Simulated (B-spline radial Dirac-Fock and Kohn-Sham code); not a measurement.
Magnetic form factor of the 4f shell of Bk⁴⁶⁺

System: berkelium as Bk⁴⁶⁺ in the configuration [Kr] 4d10 4f5.

The run's input, task.json:

```json
{"items": [{
  "Z": 97,
  "q": 46,
  "cfg": [[1, 0, 2], [2, 0, 2], [2, 1, 6], [3, 0, 2], [3, 1, 6], [3, 2, 10], [4, 0, 2], [4, 1, 6], [4, 2, 10], [4, 3, 5]],
  "A": 247,
  "rrms": 5.8153,
  "do": ["scatter"],
  "s": [0.0, 0.1, 0.12, 0.14, 0.17, 0.2, 0.24, 0.28, 0.34, 0.41, 0.49, 0.58, 0.69, 0.83, 0.99, 1.19, 1.42, 1.7, 2.03, 2.43, 2.9, 3.47, 4.15],
  "pz": [0, 0.1, 0.13, 0.18, 0.24, 0.32, 0.43, 0.57, 0.77, 1.0, 1.4, 1.8, 2.5, 3.3, 4.4, 5.9, 7.9, 11.0, 14.0, 19.0, 25.0],
  "hv_scatter": [2000, 5000, 8047.8, 10000, 17479.3, 20000, 30000, 200000]
}]}
```

Run with: `python xray_run.py task.json out`

These are calculated numbers from an atomic code on a B-spline grid; the model is relativistic Hartree-Fock (Dirac-Fock) wave functions, averaged over the configuration. ⟨j_K⟩ is the integral of the 4f radial density with the spherical Bessel function j_K(4πsr), s = sin θ/λ.

Hund's rules give S = 5/2, L = 5, J = 5/2 for 4f5, so g = 0.286, and the dipole approximation is F = ⟨j0⟩ + C₂⟨j2⟩ with C₂ = (2 − g)/g = 6.000.

```
s (Å⁻¹)    ⟨j0⟩    ⟨j2⟩    ⟨j4⟩    ⟨j6⟩  F (dipole)
      0  1.0000  0.0000  0.0000  0.0000      1.0000
    0.1  0.9933  0.0027  0.0000  0.0000      1.0093
   0.12  0.9904  0.0038  0.0000  0.0000      1.0134
   0.14  0.9869  0.0052  0.0000  0.0000      1.0182
   0.17  0.9808  0.0077  0.0000  0.0000      1.0267
    0.2  0.9735  0.0105  0.0000  0.0000      1.0367
   0.24  0.9621  0.0151  0.0001  0.0000      1.0524
   0.28  0.9487  0.0203  0.0002  0.0000      1.0705
   0.34  0.9252  0.0294  0.0003  0.0000      1.1018
   0.41  0.8931  0.0418  0.0007  0.0000      1.1438
   0.49  0.8506  0.0578  0.0014  0.0000      1.1974
   0.58  0.7969  0.0776  0.0027  0.0001      1.2622
   0.69  0.7244  0.1031  0.0051  0.0002      1.3433
   0.83  0.6257  0.1359  0.0097  0.0004      1.4411
   0.99  0.5102  0.1704  0.0175  0.0011      1.5326
   1.19  0.3724  0.2045  0.0308  0.0028      1.5996
   1.42  0.2345  0.2273  0.0497  0.0065      1.5980
```

Radial moments of the shell: ⟨r²⟩ = 0.09102, ⟨r⁴⟩ = 0.01314, ⟨r⁶⟩ = 0.002768 in powers of bohr.
